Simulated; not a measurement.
Reaction (ligand exchange at a Ga–O bond): `CC[O][GaH2]` + `C=N` → `C=[N][GaH2]` + `CCO`

Program: an electronic-structure code. Geometries: PBE0-D4/def2-TZVP. ΔE: electronic, gas phase. CBS: MP2 limit from def2 TZ/QZ plus the TZ coupled-cluster correction, frozen cores. This one scheme is used for every species. DFT in def2-TZVPP. HSE06 is defined as in plane-wave codes. For Ga outer-core shells are correlated without core-valence functions, which leaves a few kJ/mol of doubt a bond. Scalar relativity is left out up to krypton. One conformer a species, not always the lowest.

**Question.** Is it downhill or uphill in electronic energy at CCSD(T)/CBS, and by how much? (An estimate is asked.)

**Answer.** The program gave: Uphill: ΔE = +34.6 kJ/mol.

**Question.** What do these levels give: BLYP-D4, HSE06-D4, BHLYP-D4, CAM-B3LYP-D4, ωB97X-V, ωB97M-V, PBE, PBE0, MP2/def2-TZVPP, SCS-MP2/def2-TZVPP, CCSD(T)/def2-TZVPP, MP2/def2-QZVPP? (An estimate is asked.)

**Answer.** The calculation gave: BLYP-D4 32.2, HSE06-D4 29.0, BHLYP-D4 34.3, CAM-B3LYP-D4 32.8, ωB97X-V 35.3, ωB97M-V 34.2, PBE 25.6, PBE0 27.0, MP2/def2-TZVPP 35.2, SCS-MP2/def2-TZVPP 36.7, CCSD(T)/def2-TZVPP 36.4, MP2/def2-QZVPP 34.3 kJ/mol.

Largest T1 diagnostic among the species: 0.017.

From BLYP to BHLYP (50 % exact exchange), in def2-TZVPP and without D4, ΔE moves by +3.8 kJ/mol. The D4 term adds +4.2 kJ/mol with B3LYP and +2.3 kJ/mol with PBE0; it sums over pairs of atoms, weighted by their polarisabilities, and B3LYP, whose exchange is more repulsive, gets the larger term. Leaving LDA and LC-ωPBE aside and taking each functional with its dispersion term where it has one, the values, not all of them listed here, spread over 7.1 kJ/mol, from PBE-D4 to ωB97X-V.

B3LYP here is the variant with VWN-RPA as its local correlation; programs differ in this.

Wall times of runs on species here (5 to 11 atoms): BLYP-D4/def2-TZVPP single point (4 runs), 0.85 to 1.9 s each; BHLYP-D4/def2-TZVPP single point (4 runs), 1.1 to 3.1 s each; B3LYP-D4/def2-TZVPP single point (4 runs), 0.95 to 4.4 s each; B97M-V/def2-TZVPP single point (4 runs), 3.2 to 10 s each; PBE0-D4/def2-TZVP relaxation (4 runs), 8.5 to 44 s each; PBE0-D4/def2-TZVP vibrational analysis (4 runs), 11 s to 2.6 min each. They ran on 2 to 4 threads of Intel Xeon Platinum 8559C (where recorded). Some hosts were shared with other jobs. The program was a development build.
